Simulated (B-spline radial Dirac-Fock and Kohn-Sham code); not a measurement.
Level of theory: ΔSCF Dirac-Fock with Breit, self-energy and vacuum polarisation, finite nucleus, configuration average; a radial B-spline solver. The model has no electron correlation.

Question: An atom or ion in its tabulated ground configuration has these computed binding energies (the last is its least bound level). Which is it?

| level | binding energy (eV) |
| --- | --- |
| 1s | 188128.4 |
| 2s | 43065.5 |
| 2p3/2 | 32312.9 |
| 3s | 15758.7 |
| 3p1/2 | 15297.0 |
| 3d3/2 | 12163.1 |
| 3d5/2 | 11724.5 |

Answer: Ds⁸²⁺: Z = 110 with 28 electrons, [Ar] 3d10. The hydrogen-like estimate √(E/Ry) = 117.6 for the K level lies 7.6 above Z (screening lowers it, relativity raises it); the outermost level, at 11724.5 eV, fixes the charge.
